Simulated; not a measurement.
Values are calculated unless marked as measured or tabulated.
Q: Np+, configuration [Rn] 5f4 6d1 7s1. Level of theory: scalar-relativistic Kohn-Sham, r2SCAN, spin-polarised, spherical densities, finite nucleus; open shells are filled with parallel spins first (spin-orbit coupling, left out, can overturn this in heavy ions); meta-GGA in the generalised Kohn-Sham scheme; Fermi nuclear charge, rms radius 5.7436 fm (a radial shooting solver on a logarithmic mesh with Libxc functionals). Some entries of the table are withheld. Estimate them.

| orbital | occ. | eigenvalue (eV) | <1/r> (bohr^-1) |
|---|---|---|---|
| 1s up | 1 | -119164.1 | 125.0 |
| 1s down | 1 | -119164.1 | 125.0 |
| 2s up | 1 | -22416.91 | 29.49 |
| 2s down | 1 | -22416.90 | 29.49 |
| 2p up | 3 | -18563.69 | 24.49 |
| 2p down | 3 | -18563.67 | 24.49 |
| 3s up | 1 | -5701.001 | 10.87 |
| 3s down | 1 | -5700.454 | 10.87 |
| 3p up | 3 | -4630.313 | 9.467 |
| 3p down | 3 | -4629.744 | 9.467 |
| 3d up | 5 | -3711.886 | 8.762 |
| 3d down | 5 | -3711.447 | 8.763 |
| 4s up | 1 | -1476.315 | 4.742 |
| 4s down | 1 | -1476.028 | 4.741 |
| 4p up | 3 | -1125.396 | 4.168 |
| 4p down | 3 | -1125.200 | 4.167 |
| 4d up | 5 | -774.9446 | 3.763 |
| 4d down | 5 | -774.7057 | 3.762 |
| 4f up | 7 | -406.1630 | 3.417 |
| 4f down | 7 | -405.6833 | 3.417 |
| 5s up | 1 | -336.7783 | 2.132 |
| 5s down | 1 | -335.1168 | 2.139 |
| 5p up | 3 | -228.3481 | 1.841 |
| 5p down | 3 | -226.0068 | 1.849 |
| 5d up | 5 | -113.8533 | 1.532 |
| 5d down | 5 | -110.8466 | 1.540 |
| 6s up | 1 | (1) | 0.9169 |
| 6s down | 1 | (2) | 0.9064 |
| 6p up | 3 | -31.7252 | 0.7285 |
| 6p down | 3 | -29.3394 | 0.7227 |
| 5f up | 4 | -11.2840 | 0.9685 |
| 7s up | 1 | -10.1321 | 0.3434 |
| 6d up | 1 | (3) | 0.4456 |
| 5f down | 0 | -7.9086 | 0.9658 |

A: 
(1) 6s up eigenvalue (eV): -58.1670
(2) 6s down eigenvalue (eV): -55.3134
(3) 6d up eigenvalue (eV): -8.4868

Run time: the calculation behind this took 0.25 s of wall time on one thread (processor not recorded).
